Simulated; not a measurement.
Values are calculated unless marked as measured or tabulated.
Question: The mean radii <r> (bohr) of the occupied orbitals of an atom or ion are listed with their occupations. Level of theory: scalar-relativistic Kohn-Sham, LB94 model potential, spin-polarised, spherical densities, finite nucleus; Fermi nuclear charge, rms radius of each element as measured or else 0.836 A^(1/3) + 0.57 fm (a radial shooting solver on a logarithmic mesh with Libxc functionals).

orbital  occ.      <r>
1s up       1  0.01431
1s down     1  0.01431
2s up       1  0.06004
2s down     1  0.06005
2p up       3  0.05544
2p down     3  0.05544
3s up       1   0.1531
3s down     1   0.1531
3p up       3   0.1557
3p down     3   0.1557
3d up       5   0.1407
3d down     5   0.1407
4s up       1   0.3055
4s down     1   0.3052
4p up       3   0.3179
4p down     2   0.3176

Name the element and its charge. Open shells, if any, are filled with parallel spins first.

Answer: Z = 89, actinium, charge +54: Ac54+ in [Ar] 3d10 4s2 4p5. The 1s radius gives Z: for a bare nucleus <r> = (2 gamma + 1)/(2Z) with gamma = sqrt(1 - (Z/c)^2), 0.01416 bohr for Z = 89, and screening makes it slightly larger (0.01431 here). The occupations add up to 35, and the charge is Z minus that.

The calculation behind this took 0.19 s of wall time on one thread (processor not recorded).
